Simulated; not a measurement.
Rh, configuration [Kr] 4d5 5s1 5p3 (not the ground configuration). Method: scalar-relativistic Kohn-Sham, PBEsol, spin-unpolarised, spherical densities, finite nucleus; Fermi nuclear charge, rms radius 4.4945 fm; computed with a radial shooting solver on a logarithmic mesh with Libxc functionals.

Unscreened Slater integrals over Kohn-Sham orbitals (hartree).

F0(5p,5p): 0.26231
F2(5p,5p): 0.13875
F0(5p,5s): 0.29156
G1(5p,5s): 0.18404
F0(5p,4d): 0.33173
F2(5p,4d): 0.090411
G1(5p,4d): 0.035045
G3(5p,4d): 0.029470
F0(5p,4p): 0.33938
F2(5p,4p): 0.068592
G0(5p,4p): 0.012883
G2(5p,4p): 0.016414
F0(5s,5s): 0.33599
F0(5s,4d): 0.40928
G2(5s,4d): 0.066359
F0(5s,4p): 0.42325
G1(5s,4p): 0.028341
F0(4d,4d): 0.66471
F2(4d,4d): 0.33332
F4(4d,4d): 0.21862
F0(4d,4p): 0.74144
F2(4d,4p): 0.36746
G1(4d,4p): 0.46191
G3(4d,4p): 0.28307
F0(4p,4p): 0.85104
F2(4p,4p): 0.44750

Derived for the open shells (J is the average intra-shell exchange parameter used in DFT+U). 4d: Racah B = F2/49 - 5 F4/441 = 0.004324 hartree, C = 35 F4/441 = 0.01735 hartree, C/B = 4.01, F4/F2 = 0.656, J = (F2 + F4)/14 = 0.03942 hartree. 5p: J = F2/5 = 0.02775 hartree.

Timing: the calculation behind this took 0.14 s on one thread of Arm Neoverse N1. The host was shared with other jobs, which can slow a run.
